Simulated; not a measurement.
Results of a calculation; reference values are marked as such.
Correlation energies from several functionals, in hartree. Species: P4+ [Ne] 3s1; Po23+ [Kr] 4d10 4f14 5s1; Tl3+ [Xe] 4f14 5d10; Pr31+ [Ar] 3d10; K [Ar] 4s1. Level of theory: non-relativistic Kohn-Sham, LDA (Slater exchange, Perdew-Wang correlation), spin-polarised, spherical densities, point nucleus (a radial shooting solver on a logarithmic mesh with Libxc functionals). Every spin shell is full or empty, so the densities are truly spherical. Functionals are evaluated on that one density, not self-consistently.

\begin{tabular}{lrrrrr}
functional & P4+ & Po23+ & Tl3+ & Pr31+ & K \\ \hline
PW92 & -0.93605 & -7.1741 & -8.3068 & -3.3803 & -1.4887 \\
VWN5 & -0.94085 & -7.2016 & -8.3408 & -3.3928 & -1.4955 \\
Wigner & -0.55049 & -3.3588 & -4.2509 & -1.5542 & -0.94794 \\
Chachiyo & -0.92057 & -7.1144 & -8.2180 & -3.3549 & -1.4626 \\
PBEsol & -0.48244 & -4.5101 & -5.4693 & -1.8593 & -0.84865 \\
P86 & -0.46320 & -4.6066 & -5.4869 & -2.0227 & -0.83301 \\
PW91 & -0.45472 & -4.3687 & -5.2492 & -1.8190 & -0.79840 \\
OP (B88) & -0.45204 & -3.4816 & -4.2395 & -1.5494 & -0.75285 \\
TPSS & -0.40809 & -4.0239 & -4.8902 & -1.6232 & -0.73259 \\
revTPSS & -0.41724 & -4.0459 & -4.9278 & -1.6353 & -0.75003 \\
SCAN & -0.40555 & -4.0289 & -4.9046 & -1.5999 & -0.72315 \\
r2SCAN & -0.40941 & -4.0303 & -4.9183 & -1.6093 & -0.73016 \\
B95 & -0.49644 & -5.2227 & -6.0840 & -2.2218 & -0.85383 \\
Tao-Mo & -0.36897 & -3.9419 & -4.7852 & -1.5610 & -0.67431 \\
\end{tabular}

Cost: 5 timed runs behind this needed 0.12 to 0.29 s of wall time each (median 0.16 s), on one thread (processor not recorded).
